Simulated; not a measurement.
CH7FOSi2 can be A, `FC([SiH3])O[SiH3]`, or B, `O[SiH2]C[SiH2]F`.

Isolated molecules relaxed with PBE0-D4/def2-TZVP; ΔE leaves out vibrations. CCSD(T)/CBS adds triple-zeta CCSD(T) − MP2 to the extrapolated MP2 energy (def2 sets, frozen cores). DFT in def2-TZVPP. B3LYP here is the variant with VWN-RPA as its local correlation; programs differ in this. Each species was taken in one conformer, which may not be the lowest.

Q: Which isomer does CCSD(T)/CBS put lower? Give the gap. (Best estimate.)

A: the program gave: B, by 324.5 kJ/mol.

Q: Give E(B) − E(A) in kJ/mol with PBE-D4, B3LYP-D4, MP2/def2-TZVPP, B3LYP, CCSD(T)/def2-TZVPP, HF/def2-TZVPP, ωB97M-V. (An estimate is asked.)

A: The calculation gave: PBE-D4 -296.7, B3LYP-D4 -302.3, MP2/def2-TZVPP -334.7, B3LYP -301.3, CCSD(T)/def2-TZVPP -315.5, HF/def2-TZVPP -307.3, ωB97M-V -312.8. None reverses the order clearly.

Largest T1 diagnostic: 0.012.

From PBE to PBE0 (25 % exact exchange), in def2-TZVPP and without D4, E(B) − E(A) moves by −12.3 kJ/mol. In def2-TZVPP, CCSD(T) changes the Hartree–Fock value by −8.1 kJ/mol (the triples alone add +1.5 kJ/mol) and MP2 changes it by −27.3 kJ/mol.

Wall-clock times of runs on species here (12 atoms): PBE-D4/def2-TZVPP single point (2 runs), 2.8 to 3 s each; CCSD(T)/def2-TZVPP single point (2 runs), 3.4 to 4.1 min each. They ran on 4 threads of Arm Neoverse V1. The hosts were shared with other jobs. The program was a development build.
